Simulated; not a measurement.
All-electron atom: neutral hassium in [Rn] 5f14 6d6 7s2.

Method: scalar-relativistic Kohn-Sham, r2SCAN, spin-unpolarised, spherical densities, finite nucleus; meta-GGA in the generalised Kohn-Sham scheme; Fermi nuclear charge, rms radius 5.97 fm (estimated from 0.836 A^(1/3) + 0.57 fm); computed with a radial shooting solver on a logarithmic mesh with Libxc functionals.

Energy parts (hartree):
| part | energy |
|---|---|
| total | -42530.5141 |
| kinetic | 54628.4094 |
| electron-nucleus | -111860.7896 |
| Hartree | 15337.9142 |
| exchange-correlation | -636.0481 |

Orbitals (lengths in bohr, moments of r in powers of bohr; r(90%) holds 90 % of the orbital's charge):
orbital,occ.,eigenvalue (hartree),r(90%)
1s,2,-6405.453,0.0199
2s,2,-1282.398,0.0696
2p,6,-987.9418,0.0717
3s,2,-340.6614,0.169
3p,6,-261.4575,0.185
3d,10,-209.3990,0.175
4s,2,-95.41907,0.350
4p,6,-69.69576,0.391
4d,10,-49.77431,0.413
4f,14,-30.73999,0.408
5s,2,-23.68526,0.688
5p,6,-15.29283,0.794
5d,10,-8.16932,0.920
6s,2,-3.90896,1.45
6p,6,-1.77836,1.86
5f,14,-1.60875,1.22
7s,2,-0.29175,4.07
6d,6,-0.19364,3.25

The highest occupied level is 6d at -5.269 eV. Summed over all electrons, <r^2> = 82.78 bohr^2, which gives a Langevin (diamagnetic) susceptibility term of -65.6 x 10^-6 cm^3/mol.

Time and hardware: the calculation behind this took 0.12 s of wall time on one thread (processor not recorded).
